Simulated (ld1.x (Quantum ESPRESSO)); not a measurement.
**helium: excitation energies, all-electron against TM**

```
Element                 : He
Generator               : ld1.x (Quantum ESPRESSO) 7.5
Type                    : norm-conserving Troullier–Martins (Kleinman–Bylander form)
Functional              : LDA (PZ)
Relativity              : scalar-relativistic
Frozen core             : none
Valence charge          : 2
Reference configuration : 1s1.5 (charge +0.5)
Partial waves           : 2p channel at -0.05 Ry: rc 0.35 bohr; 1s (bound): rc 0.40 bohr
Local potential         : the s channel
Core correction         : none
```

Energies are relative to the spin-unpolarised reference configuration 1s1.5; without spin polarisation the order of configurations can differ from experiment. Spin-polarised rows fill each open shell by Hund’s rule, majority spin first.

| valence configuration | charge | ΔE all-electron (eV) | error AE − PS (meV) |
| --- | --- | --- | --- |
| 1s2 | 0 | -10.375 | +0.6 |
| 1s1 | +1 | 16.110 | -0.3 |
| 1s1.5 (spin-polarised) | +0.5 | -0.351 | -0.3 |
| 1s1 (spin-polarised) | +1 | 13.910 | -2.2 |

Run time: the run behind this took 0.27 s of wall time on one thread (processor not recorded).
